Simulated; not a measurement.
Consider the ligand exchange at the Al–N bond: `[CH3][AlH][NH]C[SiH3]` + H₂S → `[CH3][AlH][SH]` + `NC[SiH3]`.

Computed with an electronic-structure code on PBE0-D4/def2-TZVP structures; ΔE is electronic, products minus reactants. CCSD(T)/CBS adds triple-zeta CCSD(T) − MP2 to the extrapolated MP2 energy (def2 sets, frozen cores). This one scheme is used for every species. DFT in def2-TZVPP. One conformer a species, not always the lowest.

```json
{"level": "r2SCANh-D4", "ΔE (kJ/mol)": "-27.4"}
{"level": "BHLYP-D4", "ΔE (kJ/mol)": "-23.4"}
{"level": "revPBE", "ΔE (kJ/mol)": "-32.2"}
{"level": "r2SCAN0", "ΔE (kJ/mol)": "-30.2"}
```

What does CCSD(T)/CBS give? (Best estimate.)

Computed: -24.5 kJ/mol. The listed levels differ from it by -2.9, 1.1, -7.7, -5.7 kJ/mol.

Largest T1 diagnostic among the species: 0.012.

In def2-TZVPP, CCSD(T) changes the Hartree–Fock value by +10.3 kJ/mol (the triples alone add +0.8 kJ/mol) and MP2 changes it by +9.2 kJ/mol. The D4 term adds +4.5 kJ/mol with B3LYP and +2.8 kJ/mol with PBE0; it sums over pairs of atoms, weighted by their polarisabilities, and B3LYP, whose exchange is more repulsive, gets the larger term.

B3LYP here is the variant with VWN-RPA as its local correlation; programs differ in this.

CCSD(T)/CBS has its own doubt, a few kJ/mol and more with outer-core shells, so smaller differences from it don't rank the levels.

Wall times of runs on species here (3 to 15 atoms): PBE0-D4/def2-TZVPP single point (4 runs), 0.25 to 3.1 s each; PBE0-D4/def2-TZVP vibrational analysis (4 runs), 2.9 s to 2.4 min each. They ran on 2 to 4 threads of Arm Neoverse V2 or Intel Xeon 6975P-C (where recorded). Some hosts were shared, so the times are rough. The program was a development build.
